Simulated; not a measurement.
Results of a calculation; reference values are marked as such.
All-electron atom: Pa XLVI in [Kr] 4d10 (the NIST ground configuration).

Code: a radial shooting solver on a logarithmic mesh with Libxc functionals. Model: Dirac Kohn-Sham, PBE, spin-unpolarised, spherical densities, finite nucleus; Fermi nuclear charge, rms radius 5.6995 fm.

Energy parts (Ry):
total: -51979.6987
kinetic: 63743.6418
electron-nucleus: -126755.1060
Hartree: 11801.3206
exchange-correlation: -769.5552

Orbitals (lengths in bohr, moments of r in powers of bohr):
\begin{tabular}{lrrr}
orbital & occ. & eigenvalue (Ry) & <1/r> \\ \hline
1s1/2 & 2 & -8427.836 & 120.1 \\
2s1/2 & 2 & -1689.658 & 30.30 \\
2p1/2 & 2 & -1635.445 & 30.28 \\
2p3/2 & 4 & -1369.081 & 22.50 \\
3s1/2 & 2 & -535.4236 & 11.12 \\
3p1/2 & 2 & -510.8473 & 11.03 \\
3p3/2 & 4 & -448.7009 & 8.988 \\
3d3/2 & 4 & -409.5852 & 8.866 \\
3d5/2 & 6 & -396.8866 & 8.451 \\
4s1/2 & 2 & -231.4107 & 5.117 \\
4p1/2 & 2 & -220.3936 & 5.031 \\
4p3/2 & 4 & -201.2280 & 4.334 \\
4d3/2 & 4 & -183.9041 & 4.204 \\
4d5/2 & 6 & -180.0536 & 4.061 \\
\end{tabular}

The highest occupied level is 4d5/2 at -2449.8 eV. Summed over all electrons, <r^2> = 2.580 bohr^2, which gives a Langevin (diamagnetic) susceptibility term of -2.04 x 10^-6 cm^3/mol.

Timing: the calculation behind this took 0.11 s (wall time) on one thread (processor not recorded).
